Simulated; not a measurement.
Tm4+, configuration [Kr] 4d10 4f11 5s1.75 5p6 5f0.25 (fractional occupations, a model configuration).

Method: Dirac Kohn-Sham, PBE, spin-unpolarised, spherical densities, point nucleus; open shells are shared between the two j in proportion to 2j + 1; computed with a radial shooting solver on a logarithmic mesh with Libxc functionals.

Energy parts (hartree):
part                       energy
total                 -13578.0413
kinetic                15039.1796
electron-nucleus      -33525.3066
Hartree                 5192.9072
exchange-correlation    -284.8215

Orbitals (lengths in bohr, moments of r in powers of bohr; <r^-3> diverges for s and p1/2):
| orbital | occ. | eigenvalue (hartree) | <r^-3> | <r^4> |
|---|---|---|---|---|
| 1s1/2 | 2 | -2178.379 | - | 8.076e-07 |
| 2s1/2 | 2 | -369.0927 | - | 0.0001243 |
| 2p1/2 | 2 | -351.8594 | - | 0.00007591 |
| 2p3/2 | 4 | -315.8395 | 12820 | 0.0001047 |
| 3s1/2 | 2 | -84.65900 | - | 0.004693 |
| 3p1/2 | 2 | -77.08482 | - | 0.004201 |
| 3p3/2 | 4 | -69.48014 | 2813 | 0.005336 |
| 3d3/2 | 4 | -56.57349 | 480.0 | 0.003729 |
| 3d5/2 | 6 | -54.91227 | 417.8 | 0.004013 |
| 4s1/2 | 2 | -18.40955 | - | 0.1131 |
| 4p1/2 | 2 | -15.36180 | - | 0.1261 |
| 4p3/2 | 4 | -13.63455 | 639.6 | 0.1602 |
| 4d3/2 | 4 | -8.61947 | 94.17 | 0.2170 |
| 4d5/2 | 6 | -8.30314 | 80.52 | 0.2344 |
| 4f5/2 | 4.71429 | -2.20017 | 13.16 | 0.9441 |
| 4f7/2 | 6.28571 | -2.15039 | 12.62 | 1.005 |
| 5s1/2 | 1.75 | -3.80170 | - | 3.536 |
| 5p1/2 | 2 | -2.91886 | - | 5.345 |
| 5p3/2 | 4 | -2.66401 | 93.69 | 6.883 |
| 5d3/2 | 0 | -1.48049 | 8.374 | 22.54 |
| 5d5/2 | 0 | -1.45281 | 7.145 | 24.18 |
| 5f5/2 | 0.107143 | -0.64034 | 0.4426 | 316.2 |
| 5f7/2 | 0.142857 | -0.63871 | 0.4404 | 320.8 |
| 6s1/2 | 0 | -1.28925 | - | 88.87 |
| 6p1/2 | 0 | -1.05657 | - | 145.6 |
| 6p3/2 | 0 | -1.00613 | 19.06 | 174.4 |
| 6f5/2 | 0 | -0.38793 | 0.2439 | 3237 |

The highest occupied level is 5f7/2 at -17.380 eV. The configuration is held as typed, so some empty levels lie below it. Summed over all electrons, <r^2> = 32.90 bohr^2, which gives a Langevin (diamagnetic) susceptibility term of -26.1 x 10^-6 cm^3/mol.

Run on one thread of a shared host, so times are rough (Arm Neoverse N1): 0.28 s of CPU time, 0.28 s wall, 14 iterations on 2516 mesh points.
